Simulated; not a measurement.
A structure relaxed at r2SCAN-D4/def2-SVP, charge 0, doublet:

Cartesian coordinates in Å:
```
Cu 0.074 -0.028 -0.187
N 0.052 -1.742 -1.420
H 0.834 -2.397 -1.348
H -0.135 -1.613 -2.416
H -0.771 -2.201 -1.019
N 1.086 1.297 -1.483
H 1.452 1.942 -0.778
H 0.534 1.846 -2.146
H 1.890 0.932 -1.997
N 0.922 0.810 1.319
C 0.655 1.003 2.474
S 0.345 1.274 4.020
N -1.644 -0.525 0.516
C -2.234 -0.384 1.553
S -3.060 -0.213 2.912
```

Question: Give its formula, name or SMILES and point group.

Answer: Cu(NH3)2(NCS)2 (C₂H₆CuN₄S₂). Point group C2 (tolerance 0.1 Å).

Question: Summarise the bond lengths by kind (pairs closer than 1.2 times the sum of covalent radii, bridged metal pairs left out).

Answer: 4 × Cu–N 1.92 to 2.11 Å; 2 × C–N 1.20 Å; 2 × C–S 1.60 Å; 6 × H–N 1.02 Å. The metal has 4 neighbours: N 2.11 Å, N 2.11 Å, N 1.92 Å, N 1.92 Å.

The relaxation made no stability test and no search for a lower SCF solution. No other spin state of charge 0 was run.

The r2SCAN-D4/def2-SVP relaxation behind this (15 atoms in its input) needed 2.1 min of wall time on 4 threads of Arm Neoverse V2. Command: `dft run in.yaml --threads 4 --pin off --events-out ev --progress --plain --max-ram 6963MiB`. The host was shared, so the time is rough. The program was a development build.
